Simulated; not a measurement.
One geometry of Cu(tn)(CN)2 (C5H10CuN4), several levels of theory.

```yaml
crystal:
  periodic: [false, false, false]
  atoms:
    - {symbol: Cu, position_ang: [-1.058888, -1.111431, -0.422794]}
    - {symbol: N, position_ang: [1.042738, -1.105564, -0.176966]}
    - {symbol: C, position_ang: [1.636796, -0.105772, 0.728892]}
    - {symbol: C, position_ang: [1.301585, 1.328640, 0.316771]}
    - {symbol: C, position_ang: [-0.178242, 1.711160, 0.394059]}
    - {symbol: N, position_ang: [-0.998420, 1.008982, -0.609551]}
    - {symbol: H, position_ang: [1.225701, -2.071297, 0.132732]}
    - {symbol: H, position_ang: [1.450100, -1.047076, -1.121790]}
    - {symbol: H, position_ang: [1.242211, -0.302587, 1.747976]}
    - {symbol: H, position_ang: [2.743065, -0.220467, 0.787653]}
    - {symbol: H, position_ang: [1.869569, 2.014999, 0.977932]}
    - {symbol: H, position_ang: [1.686314, 1.524506, -0.710969]}
    - {symbol: H, position_ang: [-0.275159, 2.815326, 0.290763]}
    - {symbol: H, position_ang: [-0.586755, 1.448361, 1.392805]}
    - {symbol: H, position_ang: [-0.743883, 1.301948, -1.564426]}
    - {symbol: H, position_ang: [-1.999929, 1.222154, -0.482494]}
    - {symbol: C, position_ang: [-2.893694, -0.901083, 0.165492]}
    - {symbol: N, position_ang: [-3.963527, -0.512221, 0.476659]}
    - {symbol: C, position_ang: [-0.904507, -2.949265, -1.014491]}
    - {symbol: N, position_ang: [-0.595083, -4.049304, -1.308242]}
basis:
  gaussian: {orbitals: def2-TZVP, initial_orbitals: start.molden}
magnetization: {spin_polarized: true, initial_magnetization: 1}
hamiltonian: {xc: pbe}
correlation: {method: rpa, frozen_orbitals: {C: 1, Cu: 9, H: 0, "N": 1}}
scf: {omitted_lower_state_checks: [starts]}
```

The file start.molden holds the orbitals of an earlier run on this structure, at another level or in another basis.

```sh
$ dft run in.yaml --threads 2 --pin off --events-out ev --progress --plain --max-ram 32768MiB --backend cuda --devices 0, --max-vram 18GiB
```

Shortened log:

```
Functional definition: PBE
2761 factors; integrals over basis functions are off by at most 1.1e-3 eV
mean field evaluation 1: about -55932.0021 eV, gradient 1.0e1 eV
mean field evaluation 2: about -55932.3918 eV, gradient 5.5e-1 eV
mean field evaluation 4: about -55932.3856 eV, gradient 1.8e-2 eV
mean field evaluation 8: about -55932.3856 eV, gradient 1.8e-6 eV
mean field -55932.38561320 eV, -2055.4772589525 hartree, gradient 1.8e-6 eV, S^2 0.751680; 0 other end points of the search recorded, 0 dependent functions left out
18 core orbitals not correlated: weight in the atoms' cores, before any rotation towards them, 1.000 or more for the frozen orbitals, at most 0.000 for the correlated occupied ones
reference -55834.34632751 eV, -2051.8743816567 hartree; 31, 30 occupied and 335, 336 virtual orbitals, 2761 factors
Total energy: -55919.11479683 eV, -2054.9895654462 hartree
Checks for a lower state left out: starts
```

It took 7.5 s on 2 threads of AMD EPYC 7R13 on a shared host and a share (18 GiB) of an NVIDIA H100 80GB HBM3, peak host memory 1.9 GiB.

As the first input, with `hamiltonian: {xc: {name: BHLYP}, dispersion: d4}`, `output: {orbitals: {seedname: orbitals}}` and without the key `correlation` (abridged; 6 s):

```
Functional definition: BHLYP
mean field -55944.27546624 eV, -2055.9142029923 hartree, gradient 1.3e-5 eV, S^2 0.756329
Total energy: -55944.96050718 eV, -2055.9393777827 hartree
Checks for a lower state left out: starts
```

First input, but with `hamiltonian: {xc: pbe0, dispersion: d4}`, `output: {orbitals: {seedname: orbitals}}` and without the key `correlation` (abridged; 8.5 s):

```
Functional definition: PBE0
mean field -55932.72980770 eV, -2055.4899078669 hartree, gradient 7.7e-6 eV, S^2 0.754727
Total energy: -55933.22422781 eV, -2055.5080774708 hartree
Checks for a lower state left out: starts
```

As the first input, with `hamiltonian: {xc: lda}`, `output: {orbitals: {seedname: orbitals}}` and without the key `correlation` (abridged; 5.5 s):

```
Functional definition: SPW92
mean field -55780.20431791 eV, -2049.8846995027 hartree, gradient 7.4e-6 eV, S^2 0.751193
Total energy: -55780.20436896 eV, -2049.8847013789 hartree
Checks for a lower state left out: starts
```

Geometry: PBE-D4/def2-SVP.

Correlated methods freeze 18 core orbitals.
